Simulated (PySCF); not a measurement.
C₄H₉LiO, singlet, geometry from GFN2-xTB (such geometries of metal compounds can be far from the true shape).

Input for PySCF:
```python
from pyscf import gto, scf, dft

mol = gto.Mole()
mol.atom = '''
    Li    0.95282533    1.83910014    1.90101642
    O     0.43255239    0.83489297    0.86300098
    C    -0.03502592   -0.06760544   -0.06988148
    C     1.00996337   -1.17350099   -0.30087268
    C    -1.34138713   -0.70998579    0.42925014
    C    -0.30790875    0.64947623   -1.40393297
    H     0.65889409   -1.89504914   -1.03388174
    H     1.20824296   -1.68396616    0.63909625
    H     1.93671757   -0.72571334   -0.65307142
    H    -1.15549998   -1.21800808    1.37306708
    H    -1.72553327   -1.42501360   -0.29348815
    H    -2.08443706    0.06696570    0.59554582
    H     0.61189980    1.10687161   -1.76194522
    H    -1.04551189    1.43359257   -1.24729881
    H    -0.67751677   -0.04642778   -2.15245897
'''
mol.basis = 'sto-3g'
mol.verbose = 4
mol.build()

mf = dft.RKS(mol)
mf.xc = 'pbe0'
mf.kernel()
mf.analyze()
```

### Question
Give the HOMO-LUMO gap at the level PBE0/STO-3G (PySCF).

### Answer
4.50 eV

### Question
What total energy does PBE0/STO-3G give?

### Answer
-237.352985 Ha

### Question
What is the computed number of basis functions (PBE0/STO-3G)?

### Answer
39

### Question
Estimate the nuclear repulsion energy that PBE0/STO-3G returns for this input.

### Answer
212.2935 Eh

### Question
What HOMO energy does PBE0/STO-3G give?

### Answer
-4.25 eV

### Question
What dipole moment does PBE0/STO-3G give?

### Answer
1.19 D
